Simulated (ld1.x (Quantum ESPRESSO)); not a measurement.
# LDA (PZ) ultrasoft dataset for Cm (Z = 96), scalar-relativistic all-electron reference.

ld1.x (Quantum ESPRESSO) 7.5 was run on this input:

```
&input
   title='Cm', zed=96., rel=1, dft='PZ', iswitch=3,
   config='[Rn] 5f7 6d1 7s1.75 7p0.25',
   nld=4, rlderiv=2.75, eminld=-6.0, emaxld=5.0, deld=0.02
 /
 &inputp
   pseudotype=3, tm=.true., lloc=-1, rcloc=0.80,
   nlcc=.true.,
   which_augfun='PSQ', rmatch_augfun_nc=.true.,
   file_pseudopw='Cm.UPF', file_wfcaegen='ae.wfc', file_wfcncgen='nc.wfc', file_beta='beta', file_chi='chi', file_wfcusgen='us.wfc'
 /
8
6S  1  0   2.00   0.00  1.80  2.00  0.0
7S  2  0   1.75   0.00  1.80  2.00  0.0
6P  2  1   6.00   0.00  2.40  2.55  0.0
7P  3  1   0.25   0.00  2.40  2.55  0.0
6D  3  2   1.00   0.00  1.05  1.05  0.0
6D  3  2   0.00   1.00  1.05  1.05  0.0
5F  4  3   7.00   0.00  1.55  1.75  0.0
5F  4  3   0.00   2.65  1.55  1.75  0.0
 &test
   configts(1)='5f7 6s2 6p6 6d1 7s1.75 7p0.25'
 /
```

Command:

```bash
ld1.x < Cm.in > Cm.out
```

The program printed (shortened: banner, matrices, multipoles, cross overlaps and the repeated all-electron block are left out):

```
[... start of the log left out ...]

     ------------------------ End of All-electron run ------------------------

     --------------------- Generating US pseudopotential ---------------------

      Generating local potential from pseudized AE potential:
      Matching radius rcloc =   0.8000

      Local pseudo, rcloc= 0.807 Estimated cut-off energy=    38.03 Ry

      Computing core charge for nlcc:

       r > 0.95 : true rho core
       r < 0.95 : rho core = a sin(br)/r    a=  36.95  b=   2.77

      Integrated core pseudo-charge :  16.98
      Wfc-us  6S rcutus= 1.985  Estimated cut-off energy=    13.86 Ry
      Wfc-us  7S rcutus= 1.985  Estimated cut-off energy=    27.09 Ry
      Wfc-us  6P rcutus= 2.549  Estimated cut-off energy=    13.14 Ry
      Wfc-us  7P rcutus= 2.549  Estimated cut-off energy=    23.95 Ry

      Wfc   6D  rcut= 1.063  Using Troullier-Martins method

      Wfc   6D  rcut= 1.063  Using Troullier-Martins method
      Wfc-us  5F rcutus= 1.752  Estimated cut-off energy=    52.08 Ry
      Wfc-us  5F rcutus= 1.752  Estimated cut-off energy=    89.23 Ry

     Message from routine find_qi:
     qmax not found

 %%%%%%%%%%%%%%%%%%%%%%%%%%%%%%%%%%%%%%%%%%%%%%%%%%%%%%%%%%%%%%%%%%%%%%%%%%%%%%
     Error in routine compute_q_3bess (1):
     problem with the q_i coefficients
 %%%%%%%%%%%%%%%%%%%%%%%%%%%%%%%%%%%%%%%%%%%%%%%%%%%%%%%%%%%%%%%%%%%%%%%%%%%%%%

     stopping ...
```

The run stopped because no Bessel wave vectors were found for the pseudised augmentation function at its matching radius.

The run took about 0.76 s on one core of a shared server CPU.
